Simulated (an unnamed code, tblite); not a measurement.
Species of one formula, C₃H₄AgIN₂ (singlet), each relaxed with PBE-D4/def2-SVP in the unnamed code.

In the def2 sets Ag, I take a core potential, while STO-3G treats all electrons; there is no spin–orbit coupling. The xTB rows come from tblite. HSE06 is defined as in plane-wave codes, on full-range PBE exchange. Correlated methods freeze 9 core orbitals; core or outer-core shells of Ag, I are correlated, in sets that lack core-valence functions.

A: At MP2/def2-TZVP the test of the restricted singlet for broken spin symmetry was undecided. B: At MP2/def2-TZVP the test of the restricted singlet for broken spin symmetry was undecided.

Other spin states weren't relaxed.

A: Ag(pzH)I (C3H4AgIN2)

B: Ag(IH)I (C3H4AgIN2)

Question: Estimate which lies lowest at each level, and how far above it the others are (kcal/mol).

Answer: 
```csv
level,A,B
GFN1-xTB,0.0,3.8
GFN2-xTB,0.0,2.2
HF/STO-3G,8.9,0.0
HF/def2-TZVP,3.5,0.0
PBE-D4/def2-SVP,4.0,0.0
PBE-D4/def2-TZVP,4.0,0.0
r2SCAN-D4/def2-TZVP,4.3,0.0
r2SCANh-D4/def2-TZVP,4.4,0.0
PBE0-D4/def2-SVP,4.3,0.0
PBE0-D4/def2-TZVP,4.3,0.0
r2SCAN0-D4/def2-TZVP,4.6,0.0
HSE06-D4/def2-TZVP,4.4,0.0
RPA@PBE/def2-TZVP,4.6,0.0
MP2/def2-TZVP,4.1,0.0
```
Point groups (tolerance 0.1 Å): A Cs, B C2v.

Timing: 26 timed runs behind this (inputs of 11 atoms) needed up to 7.5 s of wall time each (median 3.2 s), on 1 to 4 threads of Intel Xeon 6975P-C. The hosts were shared, and the unnamed code was a development build.
